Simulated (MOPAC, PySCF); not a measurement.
C$_{11}$H$_{10}$O, SMILES `COc1cccc2cccc-2c1` (C–O–C–C torsion 180°), neutral singlet in the gas phase. 

Cartesian coordinates (Å):
```xyz
22

C     -3.3854     0.9296     0.0240
O     -2.7795    -0.2402    -0.4409
C     -1.4328    -0.3996    -0.3539
C     -1.0217    -1.6405    -0.8746
C      0.2430    -2.1977    -0.9799
C      1.4823    -1.6737    -0.5919
C      1.7529    -0.4512     0.0014
C      3.0214     0.0318     0.3740
C      2.8562     1.3010     0.9370
C      1.4953     1.6571     0.9386
C      0.7635     0.6071     0.3695
C     -0.6207     0.5928     0.1983
H     -3.0304     1.8260    -0.5159
H     -4.4620     0.8149    -0.1568
H     -3.2234     1.0813     1.1064
H     -1.8565    -2.2401    -1.2491
H      0.2727    -3.1926    -1.4331
H      2.3525    -2.3113    -0.7811
H      3.9604    -0.5041     0.2397
H      3.6649     1.9263     1.3202
H      1.0709     2.5875     1.3152
H     -1.1237     1.4954     0.5528
```
Charge 0, multiplicity 1.

All levels are single points at this geometry (PBE0-D4/def2-SVP); Pople sets use spherical d functions. Orbital energies aren't observables, and empty levels follow the basis.

| level | HOMO (eV) | LUMO (eV) | gap (eV) | dipole (D) | vertical IE, Delta-SCF (eV) |
|---|---|---|---|---|---|
| B3LYP-D3(BJ)/def2-TZVP in PySCF | -5.19 | -2.22 | 2.98 | 1.58 | 6.90 |
| PBE-D3(BJ)/def2-TZVP in PySCF | -4.56 | -2.79 | 1.77 | 1.67 | 6.88 |
| PBE0-D4/def2-TZVP in PySCF | -5.37 | -2.09 | 3.28 | 1.62 | 6.93 |
| B3LYP/3-21G in PySCF | -4.90 | -1.84 | 3.06 | 1.70 | – |
| B3LYP/6-31G* in PySCF | -4.85 | -1.81 | 3.04 | 1.54 | 6.63 |
| PBE/6-31G* in PySCF | -4.22 | -2.42 | 1.81 | 1.66 | 6.62 |
| SVWN5/6-31G* in PySCF | -4.39 | -2.61 | 1.78 | 1.68 | 6.84 |
| HF/6-31G* in PySCF | -6.63 | 1.44 | 8.07 | 1.45 | – |
| PM6 in MOPAC | -7.90 | -1.23 | 6.68 | 2.09 | – |
